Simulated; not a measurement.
Correlation energies from several functionals, in hartree. Species: Eu [Xe] 4f7 6s2; Bi [Hg] 6p3. All-electron calculation, non-relativistic Kohn-Sham, exchange-only PBE, spin-polarised, spherical densities, point nucleus. Program: a radial shooting solver on a logarithmic mesh with Libxc functionals. Every spin shell is full or empty, so the densities are truly spherical. Functionals are evaluated on that one density, not self-consistently.

functional,Eu,Bi
PW92,-6.1704,-8.6246
VWN5,-6.1965,-8.6599
Wigner,-3.2887,-4.4144
LYP,-3.2436,-4.4745
AM05,-5.7768,-8.1333
OP (B88),-3.1529,-4.3832
TPSS,-3.5213,-5.0837
r2SCAN,-3.5829,-5.1377
Tao-Mo,-3.4222,-4.9729

Run times: of two timed runs behind this, the shorter needed 0.39 s of wall time and the longer 0.45 s, on one thread (processor not recorded).
